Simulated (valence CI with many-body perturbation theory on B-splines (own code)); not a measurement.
**Ra¹⁷⁺ in three bases**

Computed by relativistic CI+MBPT: three valence electrons over a frozen Dirac-Fock core [Xe] 4f14, a basis of 7 s, 7 p, 8 d, 6 f, 4 g, 1 h functions for each j, with the one-electron correlation potential Σ1, the two-electron term Σ2, the three-electron term Σ3, Breit, model QED; selected CI, second order for the rest, scaled by the run's own slope (own B-spline code, finite nucleus).

No measured levels were compared; by estimate terms of the open shell hold to 2 to 4 % of their energy, and close levels can change places. The list stops below the first excitations out of the core. Only levels of the ground parity were solved; by the run's estimate the other parity begins above the list, which can be wrong where configurations are misplaced.

The reference run has the lowest level (5d3/2^3) J=3/2 and an ionisation energy of 383.053 eV. Its largest variational space holds 6069 state functions.

Levels are named by their leading jj configuration (3d3/2^4 stands for four electrons in 3d with j = 3/2), which in mixed levels can hold well under half, so a name can repeat and another be missing. Letters in brackets count levels of one name in rising energy.

Changed runs:
A. basis 6 s, 6 p, 5 d, 5 f, 1 g
B. basis 5 s, 5 p, 4 d, 4 f

Excitation energies of the reference run in cm⁻¹, and shifts in cm⁻¹:

| Level | Reference | A | B |
| --- | --- | --- | --- |
| (5d3/2^2 5d5/2) J=5/2 [a] | 45637 | -132 | -394 |
| (5d3/2^2 5d5/2) J=3/2 | 55886 | -51 | +111 |
| (5d3/2^2 5d5/2) J=7/2 | 60530 | -24 | +114 |
| (5d3/2^2 5d5/2) J=9/2 | 62819 | +41 | +428 |
| (5d3/2^2 5d5/2) J=1/2 | 63392 | -28 | +280 |
| (5d3/2^2 5d5/2) J=5/2 [b] | 93272 | +54 | +564 |
| (5d3/2 5d5/2^2) J=7/2 [a] | 106714 | -63 | -41 |
| (5d3/2 5d5/2^2) J=9/2 | 112793 | -70 | +56 |
| (5d3/2 5d5/2^2) J=3/2 [a] | 119923 | -9.0 | +158 |
| (5d3/2 5d5/2^2) J=1/2 | 123964 | +27 | +527 |
| (5d3/2 5d5/2^2) J=11/2 | 128159 | +66 | +774 |
| (5d3/2 5d5/2^2) J=5/2 [a] | 129121 | +55 | +671 |
| Ionisation energy (eV) | 383.053 | -0.039 | -0.099 |

Cost: 3 timed runs behind this took 46 to 56 s of wall time each, on one thread of Arm Neoverse V2. The hosts were shared with other jobs, which can slow a run.
